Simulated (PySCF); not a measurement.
Mean polarisability (bohr³) of eight silicon and germanium compounds: PBE beside ωB97X, computed with PySCF for isolated molecules in the bases named; differences from unrounded values. The eight are the first of their class met in an unordered collection, after screening for sound electronic states; none was chosen by its value. Each molecule has one DFT geometry for both levels.

```tsv
molecule	basis	ωB97X	PBE	difference
C3H7NOSi, SMILES C([C@@H]([SiH2]O)C)#N	def2-TZVP	66.0	69.3	3.3
C₃H₉ClOSi, SMILES O[Si@](C)(Cl)CC	def2-TZVP	74.1	78.0	3.9
CH9FN2Si2, SMILES FC[SiH2]N[SiH2]N	def2-TZVP	77.1	82.3	5.2
CH₇ClN₂Si₂, SMILES [Si@@]1(Cl)(NC[SiH2]1)N	def2-TZVP	88.7	94.8	6.0
CH5ClF2Si2, SMILES Cl[Si@@](CF)(F)[SiH3]	def2-TZVP	75.9	80.7	4.9
CH5Ge2N, SMILES [CH]1=[N][GeH2][GeH2]1	def2-TZVP	80.1	83.7	3.7
C2H4FNOSi, SMILES N#C[C@@H](F)[SiH2]O	def2-TZVP	54.4	57.6	3.2
C2H10N2Si2, SMILES CN[Si@@H]1NC[SiH2]1	def2-TZVP	92.8	99.5	6.7
```

PBE lies below ωB97X in 0 and above it in 8 of the eight; the mean signed difference is 4.6 and the largest 6.7 bohr³.
